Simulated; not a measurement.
Neutral rutherfordium, configuration [Rn] 5f13 6d2 7s2 7p1 (not the ground configuration). Calculated with a radial shooting solver on a logarithmic mesh with Libxc functionals: Dirac Kohn-Sham, BLYP, spin-unpolarised, spherical densities, finite nucleus; open shells fill j = l - 1/2 first; Fermi nuclear charge, rms radius 5.95 fm (estimated from 0.836 A^(1/3) + 0.57 fm).

Spin-orbit splittings of the eigenvalues, e(l+1/2) - e(l-1/2), with zeta = 2 splitting/(2l+1) and mean radii in bohr:

2p: occ. 6; splitting (eV) 7193; zeta (eV) 4795; <r> j=l-1/2 0.03662; <r> j=l+1/2 0.04863
3p: occ. 6; splitting (eV) 1709; zeta (eV) 1140; <r> j=l-1/2 0.1130; <r> j=l+1/2 0.1344
3d: occ. 10; splitting (eV) 317.5; zeta (eV) 127.0; <r> j=l-1/2 0.1151; <r> j=l+1/2 0.1211
4p: occ. 6; splitting (eV) 472.1; zeta (eV) 314.8; <r> j=l-1/2 0.2575; <r> j=l+1/2 0.2977
4d: occ. 10; splitting (eV) 81.69; zeta (eV) 32.67; <r> j=l-1/2 0.2904; <r> j=l+1/2 0.3016
4f: occ. 14; splitting (eV) 23.21; zeta (eV) 6.632; <r> j=l-1/2 0.2826; <r> j=l+1/2 0.2879
5p: occ. 6; splitting (eV) 126.9; zeta (eV) 84.58; <r> j=l-1/2 0.5386; <r> j=l+1/2 0.6215
5d: occ. 10; splitting (eV) 18.59; zeta (eV) 7.437; <r> j=l-1/2 0.6715; <r> j=l+1/2 0.6987
5f: occ. 13; splitting (eV) 3.100; zeta (eV) 0.8857; <r> j=l-1/2 0.9088; <r> j=l+1/2 0.9354
6p: occ. 6; splitting (eV) 21.42; zeta (eV) 14.28; <r> j=l-1/2 1.243; <r> j=l+1/2 1.506
6d: occ. 2; splitting (eV) 1.199; zeta (eV) 0.4794; <r> j=l-1/2 2.324; <r> j=l+1/2 2.540
7p: occ. 1; splitting (eV) 1.295; zeta (eV) 0.8634; <r> j=l-1/2 4.112; <r> j=l+1/2 5.401

The run behind this needed 0.25 s on one thread (processor not recorded).
